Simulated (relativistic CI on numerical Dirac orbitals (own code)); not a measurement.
Radial Dirac CI calculation of Nd+.

Command:

```sh
python run_levels.py task.json out
```

Input:

```
atom Nd  Z=60  charge=1  electrons=59
nucleus A=142  rms_radius_fm=4.9123
hamiltonian dirac-coulomb  breit=on  qed=off  c_scale=1
orbitals kli  potential=per-configuration
slater_scale 1
correlation none
mixing on
grid step=0.0125 r_max=161.8
scf mixing=0.4 start=green max_iterations=150 tolerance=2e-08 node_fill=0.05
configurations
  [Xe] 4f4 6s
  [Xe] 4f3 6s2
  [Xe] 4f5
  [Xe] 4f2 6s 7s2
  [Xe] 4f3 7s2
end
```

Output:

```
SCF 1: [Xe] 4f4 6s
 iter      energy (Ha)   residual   last orbital (Ha)
    1     -9618.038495   1.32e+00     -0.45507
    2     -9624.118429   4.92e-01     -0.38768
    3     -9624.691467   2.85e-01     -0.43935
    4     -9624.727233   2.64e-01     -0.44725
    5     -9624.928104   8.27e-03     -0.56200
    6     -9624.927993   7.60e-03     -0.56302
    7     -9624.927502   2.00e-03     -0.57231
    8     -9624.927236   3.98e-04     -0.57516
    9     -9624.927330   1.68e-04     -0.57443
   10     -9624.927295   4.32e-06     -0.57468
   11     -9624.927295   2.69e-06     -0.57468
   12     -9624.927295   4.32e-07     -0.57468
   13     -9624.927295   1.21e-07     -0.57468
   14     -9624.927295   4.07e-09     -0.57468
SCF 2: [Xe] 4f3 6s2
 iter      energy (Ha)   residual   last orbital (Ha)
    1     -9619.244371   1.26e+00     -0.45507
    2     -9624.108510   5.08e-01     -0.41126
    3     -9624.812024   2.07e-01     -0.40854
    4     -9624.932355   2.25e-02     -0.41098
    5     -9624.929321   1.86e-02     -0.40781
    6     -9624.930145   1.27e-02     -0.40821
    7     -9624.931606   6.05e-04     -0.40938
    8     -9624.931557   4.63e-05     -0.40932
    9     -9624.931558   3.30e-05     -0.40932
   10     -9624.931556   1.21e-06     -0.40931
   11     -9624.931555   7.25e-08     -0.40931
   12     -9624.931555   2.04e-09     -0.40931
SCF 3: [Xe] 4f5
 iter      energy (Ha)   residual   last orbital (Ha)
    1     -9616.157989   1.37e+00     -1.43930
    2     -9622.692865   4.84e-01     -1.07845
    3     -9624.126855   4.02e-01     -1.23934
    4     -9624.627154   1.60e-01     -1.14722
    5     -9624.685525   4.04e-02     -1.07515
    6     -9624.684437   2.81e-03     -1.05320
    7     -9624.684389   5.12e-04     -1.05385
    8     -9624.684371   2.57e-04     -1.05416
    9     -9624.684460   2.28e-04     -1.05421
   10     -9624.684417   4.01e-05     -1.05415
   11     -9624.684421   1.97e-05     -1.05415
   12     -9624.684424   7.99e-07     -1.05416
   13     -9624.684424   2.58e-08     -1.05416
   14     -9624.684424   9.91e-10     -1.05416
SCF 4: [Xe] 4f2 6s 7s2
 iter      energy (Ha)   residual   last orbital (Ha)
    1     -9619.250520   1.17e+00     -0.19898
    2     -9623.195905   5.09e-01     -0.20647
    3     -9623.987083   1.60e-01     -0.21650
    4     -9624.058318   2.40e-02     -0.22133
    5     -9624.058236   2.05e-03     -0.22068
    6     -9624.058428   7.17e-04     -0.22074
    7     -9624.058355   1.38e-04     -0.22073
    8     -9624.058372   5.76e-06     -0.22072
    9     -9624.058372   1.60e-06     -0.22072
   10     -9624.058372   8.23e-08     -0.22072
   11     -9624.058372   1.22e-08     -0.22072
SCF 5: [Xe] 4f3 7s2
 iter      energy (Ha)   residual   last orbital (Ha)
    1     -9618.828717   1.24e+00     -0.19898
    2     -9623.594416   5.07e-01     -0.19761
    3     -9624.307784   2.02e-01     -0.20355
    4     -9624.421846   2.55e-02     -0.20849
    5     -9624.420196   1.05e-02     -0.20746
    6     -9624.421656   2.13e-03     -0.20779
    7     -9624.421349   5.71e-04     -0.20773
    8     -9624.421404   9.67e-05     -0.20774
    9     -9624.421423   5.48e-05     -0.20774
   10     -9624.421417   5.19e-07     -0.20774
   11     -9624.421417   1.06e-07     -0.20774
   12     -9624.421417   4.24e-09     -0.20774
orbital energies (Ha): 4d3/2 -4.8559  4d5/2 -4.7117  5s -1.9651  5p1/2 -1.3695  5p3/2 -1.2595  4f5/2 -0.5570  4f7/2 -0.5422  6s -0.5747
configuration averages (Ha): Dirac-Coulomb, Breit, QED
  4f4 6s                       -9624.927295    8.300414    0.000000
  4f3 6s2                      -9624.931555    8.303975    0.000000
  4f5                          -9624.684424    8.297990    0.000000
  4f2 6s 7s2                   -9624.058372    8.308366    0.000000
  4f3 7s2                      -9624.421418    8.303734    0.000000
levels: no., configuration, term, J, E (cm-1), weight
   1 4f4 6s                 6I   7/2              0.0  0.98
   2 4f4 6s                 6I   9/2            656.4  0.91
   3 4f4 6s                 6I   11/2          1569.3  0.92
   4 4f4 6s                 4I   9/2           2562.4  0.91
   5 4f4 6s                 6I   13/2          2656.4  0.94
   6 4f4 6s                 6I   15/2          3872.3  0.96
   7 4f4 6s                 4I   11/2          4034.4  0.92
   8 4f4 6s                 6I   17/2          5183.9  0.98
   9 4f4 6s                 4I   13/2          5572.9  0.94
  10 4f4 6s                 4I   15/2          7164.6  0.95
  11 4f3 6s2                4I*  9/2           8397.1  0.98
  12 4f3 6s2                4I*  11/2         10216.5  0.99
  13 4f3 6s2                4I*  13/2         12181.9  1.00
  14 4f4 6s                 6F   1/2          13242.2  0.97
lowest total energy -9616.801332 Ha
end: converged
```

Against the reference input this run has: QED terms off. The reference run ends at -9611.255860 Ha with Breit and QED terms.

With so few configurations and no correlation, terms lie too far apart (by 10 to 50 % or more near neutrality), their order can be wrong, and levels of other configurations are missing. Terms and fine structure of an open d or f shell near neutrality can be off by tens of per cent either way. Levels that differ in their count of f electrons can be misplaced by tens of thousands of cm⁻¹.

Run time about 0.79 s of CPU on one thread of Neoverse-N1 (shared host).
